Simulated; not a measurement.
`C#[C][Hf]([OH])([F])[F]` + H₂S → `[OH][Hf]([F])([F])[SH]` + acetylene at 298.15 K and 1 bar (ligand exchange at the Hf–C bond).

Program: an electronic-structure code. Geometries: PBE0-D4/def2-TZVP. ΔE: electronic, gas phase. CBS: MP2 limit from def2 TZ/QZ plus the TZ coupled-cluster correction, frozen cores. This one scheme is used for every species. def2 core potentials past Kr. For Hf outer-core shells are correlated without core-valence functions, which leaves a few kJ/mol of doubt a bond. One conformer a species, not always the lowest.

```json
{"species": "`C#[C][Hf]([OH])([F])[F]`", "CCSD(T)/CBS energy (Eh)": "-400.15295", "H − E (kJ/mol)": "116.7", "S (J/(mol·K))": "399.9"}
{"species": "H₂S", "CCSD(T)/CBS energy (Eh)": "-398.97279", "H − E (kJ/mol)": "49.9", "S (J/(mol·K))": "205.7"}
{"species": "`[OH][Hf]([F])([F])[SH]`", "CCSD(T)/CBS energy (Eh)": "-721.92031", "H − E (kJ/mol)": "90.8", "S (J/(mol·K))": "395.3"}
{"species": "`C#C`", "CCSD(T)/CBS energy (Eh)": "-77.22717", "H − E (kJ/mol)": "80.8", "S (J/(mol·K))": "200.2"}
```

H − E and S are ideal-gas, rigid-rotor, harmonic terms from PBE0-D4/def2-TZVP, for one conformer and one mirror image of each species. 1 Eh = 2625.50 kJ/mol, R = 8.31446 J/(mol·K).

Q: By hand: ΔE, ΔH, ΔS and ΔG.

A: ΔE = (-721.92031) + (-77.22717) − (-400.15295) − (-398.97279) = -0.02174 Eh = -57.1 kJ/mol. Δ(H − E) = 90.8 + 80.8 − 116.7 − 49.9 = 5.0, so ΔH = -52.1 kJ/mol. ΔS = 395.3 + 200.2 − 399.9 − 205.7 = -10.1 J/(mol·K). ΔG = -52.1 − 298.15 × (-10.1)/1000 = -49.1 kJ/mol.

Q: By hand: the equilibrium constant, and the temperature at which ΔG would vanish if ΔH and ΔS stayed fixed.

A: log₁₀ K = −ΔG/(RT ln 10) = 8.6. ΔG = 0 at ΔH/ΔS = 5158 K, far beyond where these terms or the molecules hold.

The number of gas molecules stays the same, so ΔS is small and ΔH decides. A doubt of 5 kJ/mol in ΔE shifts log₁₀ K by 0.9 here. Other conformers and mirror images would add mixing entropy, several J/(mol·K) or more a flexible species. These are equilibria of isolated gas molecules and say nothing of rates. Largest T1 diagnostic: 0.016 (customary marks: 0.02 for closed shells, 0.045 for open ones).

Wall-clock times of runs on species here (3 to 8 atoms): PBE0-D4/def2-TZVP relaxation (4 runs), 0.6 to 67 s each; PBE0-D4/def2-TZVP vibrational analysis (4 runs), 2.9 s to 1.8 min each. They ran on 2 to 4 threads of Arm Neoverse V2 (where recorded). Some hosts were shared, so the times are rough. The program was a development build.
